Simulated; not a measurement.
System: TaO, charge 0, doublet. TaO (SMILES [O]=[Ta], doublet).
B3LYP-D3(BJ)/def2-TZVP minimum from the program:
```xyz
2

Ta     0.0000     0.0000    -0.1673
O      0.0000     0.0000     1.5262
```
Charge 0, spin multiplicity 2.

Total energies in def2-TZVPP, 11 correlated electrons, 5 frozen orbitals. Radicals and triplets start from unrestricted determinants; spin-orbit coupling is neglected. Correlated methods leave the cores frozen (noble-gas shells, and filled d and f shells in the p block). Past Kr the def2 sets carry scalar-relativistic core potentials. The UHF reference of OTa ([O]=[Ta], doublet) is spin-contaminated (<S^2> up to 0.36 over the pure value in the sets run). HF, MP2, CCSD and CCSD(T) use a determinant that is a minimum of the SCF energy. CCSDT(Q) starts from a different, slightly higher one (-131.25362 Eh), which is a saddle point, so its differences from the other rows also hold an effect of the reference, which may be as large as the difference between CCSD(T) and CCSDT(Q). That difference is therefore no clean measure of the higher excitations.

```json
[
 {"method": "HF", "program": "unnamed code", "energy (Eh)": "-131.25390", "minus CCSDT(Q) (mEh)": "391.06"},
 {"method": "MP2", "program": "unnamed code", "energy (Eh)": "-131.62442", "minus CCSDT(Q) (mEh)": "20.54"},
 {"method": "CCSD", "program": "unnamed code", "energy (Eh)": "-131.61738", "minus CCSDT(Q) (mEh)": "27.58"},
 {"method": "CCSD(T)", "program": "unnamed code", "energy (Eh)": "-131.64300", "minus CCSDT(Q) (mEh)": "1.96"},
 {"method": "CCSDT(Q)", "program": "unnamed code", "energy (Eh)": "-131.64496", "minus CCSDT(Q) (mEh)": "0.00"}
]
```

Rough core times of the program's runs on a shared machine: CCSD(T) 2 min, CCSDT(Q) 20 min.
